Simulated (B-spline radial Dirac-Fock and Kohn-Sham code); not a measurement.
## X-ray lines that fill the L1 vacancy in Am

System: atomic americium, configuration [Rn] 5f7 7s2.

Input file task.json (cfg lists n, l and occupation; rrms is the nuclear radius in fm):

```json
{"items": [{
  "Z": 95,
  "q": 0,
  "cfg": [[1, 0, 2], [2, 0, 2], [2, 1, 6], [3, 0, 2], [3, 1, 6], [3, 2, 10], [4, 0, 2], [4, 1, 6], [4, 2, 10], [4, 3, 14], [5, 0, 2], [5, 1, 6], [5, 2, 10], [5, 3, 7], [6, 0, 2], [6, 1, 6], [7, 0, 2]],
  "A": 243,
  "rrms": 5.9048,
  "do": ["binding", "quiet", "decay"],
  "holes": ["K", "L1", "L2", "L3", "M1", "M2", "M3", "M4", "M5", "N1", "N2", "N3", "N4", "N5", "N6", "N7"]
}]}
```

Launch: `python xray_run.py task.json out`

Model: independent-particle rates on relativistic LDA orbitals of the hole state (multipoles up to L = 3, Coulomb Auger matrix elements, transition energies from Dirac-Fock). Program: a B-spline atomic structure program.

| line | multipole | energy (eV) | width (meV) | share (%) | tabulated share (%) |
| --- | --- | --- | --- | --- | --- |
| L1-L2 | E1 | 862.7 | 0.311 | 0.0107 | – |
| L1-L3 | E1 | 5303.3 | 190 | 6.55 | 6.57 |
| L1-M2 | E1 | 18063.8 | 1030 | 35.4 | 35.5 |
| L1-M3 | E1 | 19104.3 | 824 | 28.5 | 28.3 |
| L1-M4 | E2 | 19714.0 | 50.8 | 1.76 | 1.76 |
| L1-M5 | E2 | 19918.7 | 75.5 | 2.61 | 2.62 |
| L1-N2 | E1 | 22363.8 | 279 | 9.64 | 9.70 |
| L1-N3 | E1 | 22641.8 | 262 | 9.03 | 9.03 |
| L1-N4 | E2 | 22925.1 | 8.71 | 0.301 | 0.308 |
| L1-N5 | E2 | 22975.7 | 14.0 | 0.485 | 0.495 |
| L1-O2 | E1 | 23513.1 | 70.8 | 2.44 | 2.44 |
| L1-O3 | E1 | 23580.3 | 67.5 | 2.33 | 2.30 |
| L1-O4 | E2 | 23689.6 | 1.66 | 0.0574 | – |
| L1-O5 | E2 | 23699.7 | 2.71 | 0.0936 | – |
| L1-P2 | E1 | 23781.2 | 12.2 | 0.420 | – |
| L1-P3 | E1 | 23792.2 | 10.5 | 0.362 | – |

The listed lines hold 100.0 % of the radiative rate. The radiative width is 2.90 eV in the length form and 2.92 eV in the velocity form; the two differ because the transition energies are not eigenvalue differences of the potential that gave the orbitals. Tabulated shares: Scofield radiative rates as tabulated in xraylib 4.2.

Values without a named source are computed, but for edge energies of neutral atoms, which are taken from tables.
